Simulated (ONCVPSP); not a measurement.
An odd input for ONCVPSP 4.0.1 (Ga)

Command:

```bash
oncvpsp.x < Ga.dat > Ga.out
```

Input:

```
# ATOM AND REFERENCE CONFIGURATION
# atsym  z   nc   nv     iexc    psfile
  Ga 31.00    6    2  -106131      upf
#
#   n    l    f
    1    0    2.00
    2    0    2.00
    2    1    6.00
    3    0    2.00
    3    1    6.00
    3    2   10.00
    4    0    2.00
    4    1    0.50
#
# PSEUDOPOTENTIAL AND OPTIMIZATION
# lmax
    2
#
#   l,   rc,      ep,       ncon, nbas, qcut
    0    1.95    0.00    3    7    3.80
    1    2.25    0.00    4    3    3.00
    2    2.35    0.30    5    8    4.70
#
# LOCAL POTENTIAL
# lloc, lpopt,  rc(5),   dvloc0
    4    5    1.55    0.00
#
# VANDERBILT-KLEINMAN-BYLANDER PROJECTORs
# l, nproj, debl
    0    2    3.30
    1    1    2.70
    2    2    3.70
#
# MODEL CORE CHARGE
# icmod, fcfact, rcfact
    1    0.35    0.00
#
# LOG DERIVATIVE ANALYSIS
# epsh1, epsh2, depsh
   -2.00    5.00    0.02
#
# OUTPUT GRID
# rlmax, drl
    6.00    0.01
#
# TEST CONFIGURATIONS
# ncnf
    4
# nvcnf
#   n    l    f
    2
    4    0    2.00
    4    1    1.00
#
    2
    4    0    2.00
    4    1    0.00
#
    2
    4    0    1.00
    4    1    0.00
#
    2
    4    0    1.00
    4    1    2.00
#
```

This is an input that runs to its end, with one change: nbas of l = 1 set to 3. The unchanged file is no sound one. Note: no bound ghost flagged; GHOST(+) flagged for s at 121.1 eV.

Problem. How does the run end?

Solution. The program refuses the input: "test_data: must have ncon+2 <= nbas <= ncon+5, l= 1".

```
ONCVPSP  (Optimized Norm-Conservinng Vanderbilt PSeudopotential)
scalar-relativistic version 4.0.1

test_data: must have ncon+2 <= nbas <= ncon+5, l=   1
ERROR: test_data found   1 ERROR; stopping
```
